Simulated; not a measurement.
Reactions of AlClH₇NSi₂, SMILES `[NH2][AlH][SiH2][SiH2]Cl`.

Calculated with an electronic-structure code (gas phase, PBE0-D4/def2-TZVP geometries, no zero-point term in ΔE). CBS: MP2 limit from def2 TZ/QZ plus the TZ coupled-cluster correction, frozen cores. This one scheme is used for every species, atoms too. DFT in def2-TZVPP. No spin–orbit coupling; open shells (•) take unrestricted orbitals. Spin–orbit coupling would lower the free atoms: a little for Al, Cl, Si. One conformer a species, not always the lowest. Close contacts that the SMILES don't draw, and that count in the energies: Cl···Al 2.53 Å in `[AlH2][SiH2][SiH2]Cl`.

| reaction | CCSD(T)/CBS(def2) (eV) |
| --- | --- |
| `[NH2][AlH][SiH2][SiH2]Cl` + NH₃ → `[NH2][AlH][NH2]` + `[SiH3][SiH2]Cl` | ? |
| `[NH2][AlH][SiH2][SiH2]Cl` + `C[S][AlH2]` → `CS[SiH2][AlH][NH2]` + `[AlH2][SiH2]Cl` | ? |
| `[NH2][AlH][SiH2][SiH2]Cl` + `O[SiH2]N[SiH3]` → `[SiH3]N[SiH2][SiH2]Cl` + `[NH2][AlH][SiH2]O` | 0.64 |
| `[NH2][AlH][SiH2][SiH2]Cl` + NH₃ → `N[SiH2][SiH2]Cl` + `[NH2][AlH2]` | ? |
| `[NH2][AlH][SiH2][SiH2]Cl` → Al• + Cl• + 7 H• + N• + 2 Si• | 37.55 |
| `[NH2][AlH][SiH2][SiH2]Cl` + H₂O → `[NH2][AlH][SiH2]O` + `[SiH3]Cl` | -0.50 |
| `[NH2][AlH][SiH2][SiH2]Cl` + `[SiH3]N[SiH3]` → `[NH2][AlH][N]([SiH3])[SiH3]` + `[SiH3][SiH2]Cl` | -0.85 |
| `[NH2][AlH][SiH2][SiH2]Cl` + H₂ → `[AlH2][SiH2][SiH2]Cl` + NH₃ | 0.70 |
| `[NH2][AlH][SiH2][SiH2]Cl` → `[NH2][AlH][SiH]([SiH3])Cl` | 0.12 |
| `[NH2][AlH][SiH2][SiH2]Cl` + H₂O → `O[SiH2][SiH2]Cl` + `[NH2][AlH2]` | -0.54 |

(1) Fill in the missing values. (Best estimate.)

Largest T1 diagnostic: 0.018, for Al•.

## Answers

(1) The program gave: `[NH2][AlH][SiH2][SiH2]Cl` + NH₃ → `[NH2][AlH][NH2]` + `[SiH3][SiH2]Cl`: -0.66 eV; `[NH2][AlH][SiH2][SiH2]Cl` + `C[S][AlH2]` → `CS[SiH2][AlH][NH2]` + `[AlH2][SiH2]Cl`: +0.82 eV; `[NH2][AlH][SiH2][SiH2]Cl` + NH₃ → `N[SiH2][SiH2]Cl` + `[NH2][AlH2]`: -0.15 eV.

Wall times of runs on species here (2 to 14 atoms): PBE0-D4/def2-TZVPP single point (20 runs), 0.05 to 10 s each on 2 to 4 threads; PBE0-D4/def2-TZVP relaxation (20 runs), 0.15 s to 2.3 min each on 2 to 4 threads; CCSD(T)/def2-TZVPP single point (20 runs), 0.1 s to 19 min each on 2 to 4 threads, plus one NVIDIA H100 GPU for 2 of the runs; PBE0-D4/def2-TZVP vibrational analysis (16 runs), 0.15 s to 4 min each on 2 to 4 threads. They ran on various AMD EPYC, Arm Neoverse and Intel Xeon processors (where recorded). Some hosts and some GPUs were shared, so the times are rough. The program was a development build.
